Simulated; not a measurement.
Values are calculated unless marked as measured or tabulated.
Question: Numerical settings for neutral moscovium, [Rn] 5f14 6d10 7s2 7p3. Level of theory: scalar-relativistic Kohn-Sham, SCAN, spin-polarised, spherical densities, finite nucleus; open shells are filled with parallel spins first (spin-orbit coupling, left out, can overturn this in heavy ions); meta-GGA in the generalised Kohn-Sham scheme; Fermi nuclear charge, rms radius 6.1 fm (estimated from 0.836 A^(1/3) + 0.57 fm) (a radial shooting solver on a logarithmic mesh with Libxc functionals). The defaults (mesh step 0.008 in ln r, mesh end at 40 bohr or more with all orbitals vanishing there, Anderson mixing 0.5 over 9 steps, residual threshold near 1e-9 with the energy settled to 1e-9 hartree or 1e-11 of itself, here a cap of 52 iterations) give E = -50434.223 hartree and 7p at -5.226 eV in 23 iterations. Run on one thread of a shared host, so times are rough (Arm Neoverse N1): 0.76 s of CPU time, 0.76 s wall, 23 iterations on 2440 mesh points. One setting is changed at a time: mesh step in ln r 0.02; mesh step in ln r 0.05; mesh step in ln r 0.012; mesh end (bohr) 12; mesh end (bohr) 20; residual threshold 1e-13; residual threshold 1e-16; mixing 1; linear mixing, mixing 0.05; linear mixing, mixing 1; mixing history 20; iteration cap 3. Which runs fail to converge, and which converge to a wrong energy?

Answer: Not converged within the cap: residual threshold 1e-13; residual threshold 1e-16; linear mixing, mixing 0.05; linear mixing, mixing 1; iteration cap 3. Settings that end as converged yet miss the energy by more than 1 mhartree: mesh step in ln r 0.02 (+0.0124 hartree); mesh step in ln r 0.05 (-0.0236 hartree).
